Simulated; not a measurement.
`O=CNC(F)[SiH3]` + `CNC=N` → `CN(C=N)C=O` + `NC(F)[SiH3]`  (substitution at a C–N bond)

Program: an electronic-structure code. Geometries: PBE0-D4/def2-TZVP. ΔE: electronic, gas phase. CBS: MP2 limit from def2 TZ/QZ plus the TZ coupled-cluster correction, frozen cores. Functionals use def2-TZVPP. B3LYP here is the variant with VWN-RPA as its local correlation; programs differ in this. Each species was taken in one conformer, which may not be the lowest.

```csv
level,ΔE (kcal/mol),difference from CCSD(T)/CBS
PBE-D4,-2.5,0.7
r2SCAN-D4,-2.7,0.5
PBE0-D4,-2.3,0.9
ωB97X-V,-2.4,0.8
ωB97M-V,-2.6,0.6
B2PLYP,-2.6,0.6
r2SCAN,-2.7,0.5
PBE0,-2.1,1.1
B3LYP,-1.9,1.3
HF/def2-TZVPP,-1.2,2.0
SCS-MP2/def2-TZVPP,-3.5,-0.3
CCSD(T)/def2-TZVPP,-3.6,-0.4
HF/def2-QZVPP,-0.9,2.3
SCS-MP2/def2-QZVPP,-3.2,0.0
HF/CBS(def2),-0.9,2.3
CCSD/CBS(def2),-2.7,0.5
CCSD(T)/CBS,-3.2,0
```

Largest T1 diagnostic among the species: 0.015.

In def2-TZVPP, CCSD(T) changes the Hartree–Fock value by −2.5 kcal/mol (the triples alone add −0.5 kcal/mol) and MP2 changes it by −2.6 kcal/mol.

CCSD(T)/CBS has its own doubt, a few kJ/mol and more with outer-core shells, so smaller differences from it don't rank the levels.

Wall-clock times of runs on species here (10 to 12 atoms): PBE-D4/def2-TZVPP single point (4 runs), 2.3 to 3.3 s each; CCSD(T)/def2-TZVPP single point (4 runs), 80 s to 5.6 min each. They ran on 2 to 4 threads of various AMD EPYC and Arm Neoverse processors. The hosts were shared, and the program was a development build.
